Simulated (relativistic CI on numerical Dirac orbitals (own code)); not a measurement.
**Radial parameters of Mt49+**

These numbers are calculated, not measured: Dirac-Coulomb-Breit CI, orbitals from a KLI potential per configuration, model QED, unscaled Slater integrals (own radial code, finite nucleus).

Slater integrals F^k, G^k are unscaled and averaged over j, outside the closed core [Kr]; ζ comes from projecting the Hamiltonian with its Breit term on Σ l·s of the shell.

- 4d10 4f13 5s: ζ(4f) = 74353, G^3(4f,5s) = 62048 cm⁻¹; <r>(4f) = 0.2508, <r^2>(4f) = 0.07181, <r>(5s) = 0.4362, <r^2>(5s) = 0.2127 (bohr units).
- 4d10 4f12 5s2: F^2(4f,4f) = 423370, F^4(4f,4f) = 276850, F^6(4f,4f) = 202750, ζ(4f) = 75286 cm⁻¹; <r>(4f) = 0.2496, <r^2>(4f) = 0.07108 (bohr units).
- 4d10 4f13 5p: ζ(4f) = 74487, F^2(4f,5p) = 173370, G^2(4f,5p) = 51158, G^4(4f,5p) = 49029, ζ(5p) = 1.2755e+06 cm⁻¹; <r>(4f) = 0.2507, <r^2>(4f) = 0.07173, <r>(5p) = 0.4743, <r^2>(5p) = 0.2529 (bohr units).

Averages of the first 10 configurations, taken without configuration mixing, which lowers the lowest level and can move excited configurations by several eV; other configurations of the list can lie among them:

```
  Configuration  Parity  States  Average energy above the lowest level (eV)
      4d10 4f14    even       1                                         0.1
   4d10 4f13 5s     odd      28                                       387.1
  4d10 4f12 5s2    even      91                                       790.6
   4d10 4f13 5p    even      84                                       652.4
4d10 4f12 5s 5p     odd    1092                                      1051.6
    4d9 4f14 5s    even      20                                       919.4
   4d10 4f13 5d     odd     140                                       917.8
   4d9 4f13 5s2     odd     140                                      1318.8
  4d10 4f12 5p2    even    1365                                      1322.1
4d10 4f12 5s 5d    even    1820                                      1320.9
```

The calculation behind this took 1.2 s (wall time) on one thread (processor not recorded).
